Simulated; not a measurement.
Results of a calculation; reference values are marked as such.
Ionisation ladder of neptunium, from Np I to Np XII. Each ion is in the ground configuration listed by NIST, and IE = E(next ion) - E(this ion). Code: a radial shooting solver on a logarithmic mesh with Libxc functionals. Model: scalar-relativistic Kohn-Sham, SCAN, spin-unpolarised, spherical densities, finite nucleus; meta-GGA in the generalised Kohn-Sham scheme; Fermi nuclear charge, rms radius 5.7436 fm.

\begin{tabular}{lrrrrrrrrr}
species & configuration & E (hartree) & IE, Delta-SCF (eV) & -e(HOMO) (eV) & HOMO & <r> HOMO (bohr) & IE, NIST (eV) & kind & error (eV) \\ \hline
Np I & [Rn] 5f4 6d1 7s2 & -28752.6064 & 7.005 & 2.249 & 6d & 3.20 & 6.266 & exp. & +0.740 \\
Np II & [Rn] 5f4 6d1 7s1 & -28752.3490 & 9.888 & 7.883 & 6d & 2.89 & 11.5 & semi-emp. & -1.612 \\
Np III & [Rn] 5f5 & -28751.9856 & 20.349 & 14.135 & 5f & 1.45 & 19.7 & semi-emp. & +0.649 \\
Np IV & [Rn] 5f4 & -28751.2378 & 33.873 & 26.794 & 5f & 1.35 & 33.8 & semi-emp. & +0.073 \\
Np V & [Rn] 5f3 & -28749.9930 & 48.871 & 41.100 & 5f & 1.27 & 48 & theory & +0.871 \\
Np VI & [Rn] 5f2 & -28748.1970 & 65.108 & 56.744 & 5f & 1.21 & 65 & theory & +0.108 \\
Np VII & [Rn] 5f1 & -28745.8043 & 95.289 & 73.537 & 5f & 1.17 & 92 & theory & +3.289 \\
Np VIII & [Hg] 5f1 6p5 & -28742.3025 & 109.03 & 88.709 & 5f & 1.14 & 107 & theory & +2.0 \\
Np IX & [Hg] 5f1 6p4 & -28738.2956 & 123.00 & 104.43 & 5f & 1.13 & 121 & theory & +2.0 \\
Np X & [Hg] 5f1 6p3 & -28733.7753 & 137.54 & 120.60 & 5f & 1.11 & 136 & theory & +1.5 \\
Np XI & [Hg] 5f1 6p2 & -28728.7209 & 147.01 & 136.92 & 5f & 1.09 & 151 & theory & -4.0 \\
Np XII & [Hg] 6p2 & -28723.3183 & 169.40 & 161.85 & 6p & 1.46 & 179 & theory & -9.6 \\
\end{tabular}

Reference values: NIST Atomic Spectra Database (exp. = measured, semi-emp. = semi-empirical, theory = theoretical value adopted there). The ionisation energy per charge of the ion left behind rises most, in proportion, at Np III ([Rn] 5f5), from 4.944 to 6.783 eV. Against the entries that are not theoretical the mean signed error is +0.3 % and the largest -14.0 %. Spin polarisation and multiplet splitting are left out, so open shells lie too high by an amount that depends on their filling. Spin-orbit splitting is averaged out at the scalar-relativistic level.

Beside tabulated values, note that spin-unpolarised runs miss the spin-polarisation part of the exchange energy of open shells, and scalar-relativistic runs lack spin-orbit coupling.

Time and hardware: 13 timed runs behind this took 0.2 to 5.4 s of wall time each (median 0.21 s), on one thread (processor not recorded).
